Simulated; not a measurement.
Consider the redistribution: `CN[SiH2][SeH]` + `C=[CH][SnH2][Cl]` → `[Cl][SnH2][SeH]` + `C=C[SiH2]NC`.

Calculated with an electronic-structure code (gas phase, PBE0-D4/def2-TZVP geometries, no zero-point term in ΔE). CBS: MP2 limit from def2 TZ/QZ plus the TZ coupled-cluster correction, frozen cores. DFT in def2-TZVPP. def2 core potentials past Kr. For Se, Sn outer-core shells are correlated without core-valence functions, which leaves a few kJ/mol of doubt a bond. Scalar relativity is left out up to krypton. One conformer a species, not always the lowest.

Q: Is it downhill or uphill in electronic energy at CCSD(T)/CBS, and by how much? (Best estimate.)

A: the program gave: Downhill: ΔE = -4.9 kcal/mol.

Q: What do these levels give: BHLYP-D4, CAM-B3LYP-D4, ωB97X-V, PBE0, SCS-MP2/def2-QZVPP, HF/CBS(def2)? (An estimate is asked.)

A: The calculation gave: BHLYP-D4 -6.7, CAM-B3LYP-D4 -6.0, ωB97X-V -5.3, PBE0 -5.7, SCS-MP2/def2-QZVPP -4.5, HF/CBS(def2) -7.1 kcal/mol.

Largest T1 diagnostic among the species: 0.012.

At CCSD(T), def2-SVP lies −1.9 kcal/mol from the extrapolated value and def2-TZVPP +0.9 kcal/mol. In def2-TZVPP, CCSD(T) changes the Hartree–Fock value by +2.9 kcal/mol (the triples alone add +0.3 kcal/mol) and MP2 changes it by +3.4 kcal/mol. Leaving LDA and LC-ωPBE aside and taking each functional with its dispersion term where it has one, the values, not all of them listed here, spread over 1.7 kcal/mol, from BHLYP-D4 to PBE-QIDH.

Wall times of runs on species here (6 to 14 atoms): LC-wPBE/def2-TZVPP single point (3 runs), 1.6 to 2.4 s each on 4 threads; PBE0-D4/def2-TZVP vibrational analysis (4 runs), 77 s to 2.1 min each on 2 to 4 threads. They ran on various Intel Xeon processors (where recorded). Some hosts were shared with other jobs. The program was a development build.
